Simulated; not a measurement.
Isolated molecules relaxed with PBE0-D4/def2-TZVP; ΔE leaves out vibrations. CCSD(T)/CBS is the MP2 limit (def2-TZVPP, def2-QZVPP) plus CCSD(T) − MP2 in def2-TZVPP, frozen cores. This one scheme is used for every species. DFT in def2-TZVPP. One conformer a species, not always the lowest.

Consider the substitution at a C–B bond: `BCC(C)N` + NH₃ → `CC(N)CN` + BH₃.

`BCC(C)N`:

Cartesian coordinates in Å:
```
B 2.029 0.403 0.561
C 0.977 -0.151 -0.427
C -0.417 -0.462 0.095
C -1.151 0.819 0.475
N -1.127 -1.284 -0.880
H 1.868 0.337 1.749
H 3.062 0.854 0.153
H 0.924 0.453 -1.344
H 1.446 -1.094 -0.769
H -0.307 -1.073 0.999
H -2.152 0.601 0.857
H -1.258 1.472 -0.398
H -0.612 1.375 1.249
H -2.072 -1.471 -0.564
H -1.211 -0.780 -1.756
```

NH₃:

Cartesian coordinates in Å:
```
N 0.152 0.048 -0.232
H -0.770 -0.309 -0.453
H 0.596 -0.631 0.373
H 0.022 0.892 0.312
```

`CC(N)CN`:

```xyz
15

C     0.553   -0.807   -1.128
C     0.592   -0.161    0.243
N    -0.111   -1.015    1.195
C    -0.073    1.219    0.258
N    -1.478    1.254   -0.096
H     1.043   -0.173   -1.871
H    -0.478   -0.984   -1.442
H     1.069   -1.771   -1.122
H     1.649   -0.008    0.518
H     0.046   -0.697    2.144
H     0.223   -1.969    1.140
H     0.036    1.636    1.267
H     0.479    1.889   -0.408
H    -1.599    1.089   -1.087
H    -1.952    0.498    0.387
```

BH₃:

```xyz
4

B     0.000    0.000    0.000
H     0.786    0.897   -0.049
H     0.260   -0.989    0.615
H    -1.047    0.092   -0.566
```

(1) Is it downhill or uphill in electronic energy at CCSD(T)/CBS, and by how much? (An estimate is asked.)

(2) What do these levels give: r2SCAN-D4, PBE0, HF/def2-TZVPP, CCSD(T)/def2-TZVPP, HF/CBS(def2), CCSD/CBS(def2)? (An estimate is asked.)

Largest T1 diagnostic among the species: 0.009.

Answers

(1) The calculation gave: Uphill: ΔE = +78.7 kJ/mol.

(2) The calculation gave: r2SCAN-D4 82.5, PBE0 81.1, HF/def2-TZVPP 66.0, CCSD(T)/def2-TZVPP 74.2, HF/CBS(def2) 66.9, CCSD/CBS(def2) 78.1 kJ/mol.

In def2-TZVPP, CCSD(T) changes the Hartree–Fock value by +8.2 kJ/mol (the triples alone add +0.6 kJ/mol) and MP2 changes it by +10.8 kJ/mol.

Wall times of runs on species here (4 to 15 atoms): PBE0-D4/def2-TZVPP single point (4 runs), 0.45 to 3.8 s each on 2 to 4 threads; r2SCAN-D4/def2-TZVPP single point (4 runs), 0.9 to 7 s each on 2 to 4 threads; CCSD(T)/def2-QZVPP single point (2 runs), 4.6 to 10 s each on 2 threads; PBE0-D4/def2-TZVP relaxation (4 runs), 2 to 33 s each on 2 to 4 threads; MP2/def2-QZVPP single point (2 runs), 20 to 43 s each on 4 threads; CCSD(T)/def2-TZVPP single point (4 runs), 0.85 s to 17 min each on 2 to 4 threads. They ran on various AMD EPYC, Arm Neoverse and Intel Xeon processors (where recorded). Some hosts were shared with other jobs. The program was a development build.
